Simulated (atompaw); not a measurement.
How hard is this Ra PAW (atompaw) potential?

radium (Ra), PAW, made with atompaw 4.2.0.5 (PBE, scalar-relativistic). Core [Xe] 4f14 5d10, reference 6s2 6p6 6d0 7s2 7p0. Waves: 6s (bound): rc 2.85 bohr; 7s (bound): rc 2.50 bohr; 6p (bound): rc 3.00 bohr; 7p (bound, empty): rc 3.00 bohr; 6d (bound, empty): rc 3.00 bohr; 6d channel at 2.35 Ry: rc 3.00 bohr. Local part: vpsmatchnc scheme with l = 3 at 0 Ry, radius 2.95 bohr. Core correction: smooth core density matched at 2.05 bohr. Augmentation charge: sinc compensation charge, radius 2.50 bohr; PAW radius 3.00 bohr; waves and projectors: custom polynom2 7 10 vanderbiltortho.

The pseudo-atom Hamiltonian at the reference potential is diagonalised in spherical Bessel functions j_l(qr) that vanish at 20 bohr, with q² up to the cutoff. All-electron valence levels (Ry): 6s -2.5699, 7s -0.2412, 6p -1.2186, 7p -0.0741, 6d -0.0964.

Problem. How do the lowest levels (Ry) of each channel move with the cutoff, and are there ghosts?

Solution.

```json
{"cutoff (Ry)": "8", "s #1": "-2.5751", "s #2": "-2.1424", "s #3": "-0.2367", "s #4": "0.0031", "p #1": "-1.2065", "p #2": "-0.0728", "p #3": "0.0532", "p #4": "0.1968", "d #1": "-0.0921", "f #1": "0.0831", "f #2": "0.1858", "Σ f·Δε (mRy)": "92.0"}
{"cutoff (Ry)": "12", "s #1": "-3.9659", "s #2": "-2.5643", "s #3": "-0.2401", "s #4": "0.0019", "p #1": "-1.2161", "p #2": "-0.0738", "p #3": "0.0528", "p #4": "0.1962", "d #1": "-0.0959", "f #1": "0.0830", "f #2": "0.1847", "Σ f·Δε (mRy)": "27.9"}
{"cutoff (Ry)": "15", "s #1": "-4.6807", "s #2": "-2.5679", "s #3": "-0.2402", "s #4": "0.0019", "p #1": "-1.2166", "p #2": "-0.0738", "p #3": "0.0527", "p #4": "0.1961", "d #1": "-0.0960", "f #1": "0.0829", "f #2": "0.1835", "Σ f·Δε (mRy)": "18.0"}
{"cutoff (Ry)": "21", "s #1": "-6.1493", "s #2": "-2.5692", "s #3": "-0.2409", "s #4": "0.0019", "p #1": "-1.2181", "p #2": "-0.0740", "p #3": "0.0525", "p #4": "0.1930", "d #1": "-0.0963", "f #1": "0.0827", "f #2": "0.1811", "Σ f·Δε (mRy)": "4.8"}
{"cutoff (Ry)": "30", "s #1": "-6.9302", "s #2": "-2.5697", "s #3": "-0.2410", "s #4": "0.0019", "p #1": "-1.2186", "p #2": "-1.1867", "p #3": "-0.0740", "p #4": "0.0527", "d #1": "-0.0963", "f #1": "0.0823", "f #2": "0.1759", "Σ f·Δε (mRy)": "1.1"}
{"cutoff (Ry)": "40", "s #1": "-7.2515", "s #2": "-2.5699", "s #3": "-0.2412", "s #4": "0.0018", "p #1": "-1.7304", "p #2": "-1.2184", "p #3": "-0.0740", "p #4": "0.0527", "d #1": "-0.0964", "f #1": "0.0821", "f #2": "0.1726", "Σ f·Δε (mRy)": "1.1"}
{"cutoff (Ry)": "45", "s #1": "-7.3006", "s #2": "-2.5699", "s #3": "-0.2412", "s #4": "0.0018", "p #1": "-1.8757", "p #2": "-1.2185", "p #3": "-0.0740", "p #4": "0.0527", "d #1": "-0.0964", "f #1": "0.0820", "f #2": "0.1716", "Σ f·Δε (mRy)": "0.6"}
{"cutoff (Ry)": "55", "s #1": "-7.3579", "s #2": "-2.5699", "s #3": "-0.2412", "s #4": "0.0018", "p #1": "-1.9472", "p #2": "-1.2185", "p #3": "-0.0740", "p #4": "0.0527", "d #1": "-0.0964", "f #1": "0.0820", "f #2": "0.1710", "Σ f·Δε (mRy)": "0.3"}
{"cutoff (Ry)": "400", "s #1": "-7.3691", "s #2": "-2.5699", "s #3": "-0.2412", "s #4": "0.0017", "p #1": "-1.9770", "p #2": "-1.2186", "p #3": "-0.0740", "p #4": "0.0527", "d #1": "-0.0964", "f #1": "0.0820", "f #2": "0.1708", "Σ f·Δε (mRy)": "0.0"}
```

Result: ghost states, extra bound levels that the all-electron valence spectrum of the same l lacks: s at -100.3 eV, p at -26.9 eV (a true bound ghost makes a file unfit for plane-wave use); 10 mRy is reached at 18 Ry and 1 mRy at 45 Ry.

Cost: the atompaw run behind this needed 27 s of wall time on one thread (processor not recorded).
